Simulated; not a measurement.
Born–Oppenheimer molecular dynamics of BClFH3OS (8 atoms, charge 0, multiplicity 1). It starts at the highest image of a converged band, a first-order saddle point between two minima.

All numbers below come from RHF/def2-SVP.

- ensemble: NVE (velocity Verlet)
- time step: 0.5 fs
- steps asked: 200
- starting velocities drawn for: 300 K
- seed: 7060

Frames 2.5 fs apart, positions in Å, forces in eV/Å.

Velocities at 25 fs (Å/ps):

```
B 6.33 17.55 -10.89
Cl -1.72 -5.31 4.79
F -6.61 1.57 0.88
O 2.42 -1.54 4.45
H 34.76 7.49 6.40
S 1.45 1.67 -5.86
H 4.52 -1.92 -4.10
H -6.40 -65.33 45.21
```

```xyz
8
Properties=species:S:1:pos:R:3:forces:R:3 time_fs=25 energy_less_start_eV=-0.663 T=1157
B -0.053 0.562 -0.015 -1.30 -0.97 -0.49
Cl -0.418 -0.556 2.297 -0.08 -6.50 -0.65
F 1.139 -0.006 -0.101 -0.11 -0.14 -0.61
O -1.191 -0.057 -0.508 1.62 1.91 0.47
H -1.075 -0.965 -0.708 0.15 -0.51 -0.22
S -0.080 2.186 0.838 0.11 0.75 -0.78
H 1.253 2.206 0.998 -0.26 0.12 0.02
H -0.432 0.515 2.724 -0.14 5.33 2.26
8
Properties=species:S:1:pos:R:3:forces:R:3 time_fs=27.5 energy_less_start_eV=-0.976 T=1549
B -0.042 0.602 -0.043 -1.95 -1.54 -0.24
Cl -0.422 -0.575 2.308 -0.11 -1.97 0.91
F 1.123 -0.002 -0.099 0.46 -0.19 -0.72
O -1.182 -0.057 -0.496 1.90 1.42 0.15
H -0.985 -0.962 -0.699 -0.11 0.10 -0.10
S -0.076 2.191 0.823 0.13 1.12 -0.60
H 1.256 2.206 0.989 -0.24 0.15 0.03
H -0.452 0.511 2.911 -0.07 0.90 0.56
8
Properties=species:S:1:pos:R:3:forces:R:3 time_fs=30 energy_less_start_eV=-0.642 T=1129
B -0.041 0.634 -0.073 -1.76 -1.79 0.20
Cl -0.427 -0.598 2.321 -0.26 2.25 3.53
F 1.108 0.001 -0.101 0.77 -0.14 -0.79
O -1.165 -0.052 -0.484 1.77 0.54 -0.39
H -0.902 -0.953 -0.695 -0.50 0.80 0.07
S -0.072 2.198 0.806 -0.25 1.43 -0.51
H 1.246 2.213 0.981 0.13 0.14 0.07
H -0.477 0.581 3.132 0.10 -3.22 -2.18
8
Properties=species:S:1:pos:R:3:forces:R:3 time_fs=32.5 energy_less_start_eV=-0.730 T=1242
B -0.049 0.657 -0.101 -0.70 -1.50 0.82
Cl -0.432 -0.617 2.339 -0.28 1.97 3.50
F 1.095 0.003 -0.104 0.82 -0.02 -0.83
O -1.143 -0.044 -0.472 0.49 1.30 -0.57
H -0.846 -0.908 -0.690 -0.27 -0.56 -0.25
S -0.069 2.207 0.789 -0.47 1.54 -0.42
H 1.242 2.229 0.977 0.27 0.08 0.06
H -0.496 0.477 3.235 0.14 -2.81 -2.30
8
Properties=species:S:1:pos:R:3:forces:R:3 time_fs=35 energy_less_start_eV=-0.960 T=1530
B -0.062 0.671 -0.125 0.94 -0.78 1.50
Cl -0.437 -0.634 2.363 0.04 -2.43 -0.63
F 1.085 0.006 -0.110 0.82 0.11 -0.83
O -1.118 -0.032 -0.464 -0.99 0.34 -1.15
H -0.808 -0.889 -0.699 -0.36 -0.50 -0.22
S -0.066 2.220 0.771 -0.25 1.54 -0.30
H 1.252 2.250 0.977 -0.05 0.00 -0.03
H -0.508 0.225 3.219 -0.15 1.72 1.67
8
Properties=species:S:1:pos:R:3:forces:R:3 time_fs=37.5 energy_less_start_eV=-0.770 T=1290
B -0.069 0.681 -0.141 2.36 -0.04 2.00
Cl -0.443 -0.654 2.385 0.27 -3.56 -2.81
F 1.078 0.009 -0.119 0.97 0.17 -0.77
O -1.098 -0.019 -0.459 -2.21 -1.58 -1.90
H -0.793 -0.894 -0.718 -0.68 0.63 0.14
S -0.064 2.236 0.752 -0.06 1.48 -0.24
H 1.260 2.271 0.975 -0.29 -0.05 -0.11
H -0.530 0.066 3.305 -0.36 2.95 3.69
8
Properties=species:S:1:pos:R:3:forces:R:3 time_fs=40 energy_less_start_eV=-0.852 T=1397
B -0.063 0.691 -0.145 2.44 0.10 2.03
Cl -0.448 -0.680 2.405 -0.33 1.01 3.25
F 1.074 0.012 -0.130 1.29 0.13 -0.68
O -1.085 -0.011 -0.462 -3.07 -0.72 -1.65
H -0.814 -0.872 -0.733 -0.25 -0.30 -0.12
S -0.062 2.254 0.733 -0.25 1.38 -0.26
H 1.253 2.288 0.966 -0.08 -0.05 -0.08
H -0.568 0.055 3.565 0.25 -1.55 -2.50
8
Properties=species:S:1:pos:R:3:forces:R:3 time_fs=42.5 energy_less_start_eV=-0.718 T=1227
B -0.045 0.701 -0.139 1.01 -0.53 1.46
Cl -0.453 -0.705 2.429 -0.46 1.43 4.23
F 1.074 0.016 -0.144 1.76 -0.02 -0.52
O -1.084 -0.005 -0.470 -2.49 0.40 -1.09
H -0.851 -0.866 -0.754 0.02 -0.63 -0.22
S -0.060 2.275 0.713 -0.51 1.23 -0.28
H 1.242 2.303 0.954 0.27 0.00 0.02
H -0.594 -0.027 3.702 0.40 -1.89 -3.60
8
Properties=species:S:1:pos:R:3:forces:R:3 time_fs=45 energy_less_start_eV=-1.241 T=1893
B -0.021 0.707 -0.124 -0.89 -1.26 0.62
Cl -0.459 -0.727 2.459 -0.14 -0.09 1.26
F 1.079 0.020 -0.159 2.18 -0.21 -0.34
O -1.091 0.001 -0.483 -1.01 0.00 -0.89
H -0.889 -0.886 -0.785 -0.11 0.78 0.26
S -0.059 2.298 0.693 -0.30 1.00 -0.21
H 1.244 2.318 0.942 0.19 0.07 0.04
H -0.598 -0.214 3.640 0.09 -0.29 -0.74
8
Properties=species:S:1:pos:R:3:forces:R:3 time_fs=47.5 energy_less_start_eV=-0.924 T=1499
B -0.002 0.707 -0.106 -2.20 -1.53 -0.10
Cl -0.466 -0.750 2.491 0.75 -2.41 -6.03
F 1.091 0.023 -0.175 2.18 -0.30 -0.17
O -1.103 0.008 -0.499 -0.06 1.25 -0.06
H -0.932 -0.872 -0.804 0.13 0.17 0.05
S -0.059 2.323 0.672 0.19 0.62 -0.14
H 1.256 2.337 0.932 -0.20 0.13 -0.01
H -0.601 -0.409 3.571 -0.79 2.08 6.45
8
Properties=species:S:1:pos:R:3:forces:R:3 time_fs=50 energy_less_start_eV=-1.360 T=2048
B 0.006 0.698 -0.089 -2.40 -1.38 -0.57
Cl -0.471 -0.776 2.516 -0.19 -0.12 1.37
F 1.111 0.025 -0.192 1.59 -0.15 -0.01
O -1.115 0.020 -0.515 0.48 2.22 0.67
H -0.967 -0.849 -0.821 0.30 -0.66 -0.24
S -0.059 2.349 0.651 0.35 0.11 -0.18
H 1.258 2.363 0.922 -0.29 0.14 -0.02
H -0.638 -0.513 3.781 0.15 -0.17 -1.02
8
Properties=species:S:1:pos:R:3:forces:R:3 time_fs=52.5 energy_less_start_eV=-1.019 T=1616
B 0.000 0.682 -0.074 -1.54 -0.86 -0.82
Cl -0.477 -0.802 2.542 -0.60 0.24 4.29
F 1.134 0.027 -0.208 0.54 0.17 0.19
O -1.125 0.039 -0.529 0.89 0.61 0.40
H -0.986 -0.853 -0.848 0.07 0.67 0.23
S -0.058 2.376 0.630 0.02 -0.46 -0.31
H 1.245 2.397 0.911 0.04 0.12 0.03
H -0.670 -0.613 3.967 0.56 -0.49 -4.01
```

Of the whole run (100 fs, mean temperature of the second half 1800 K): The conserved energy stayed within 0.84 meV per atom of its start (net change -0.83 meV per atom), so the integration is sound. The kinetic energy rose, since the run started high on the potential surface and went downhill. It ends in pieces (BFH2OS + ClH), so much of that is their flight and rotation, not heat. A run of 0.1 ps of so small a system gives no equilibrium averages. The orbitals stay closed-shell, which can raise the energy where a bond breaks towards radicals; this wasn't checked here.

The run took 3.6 min on 1 thread of Intel(R) Xeon(R) 6975P-C (Granite Rapids) (shared host), peak memory 0.19 GiB.
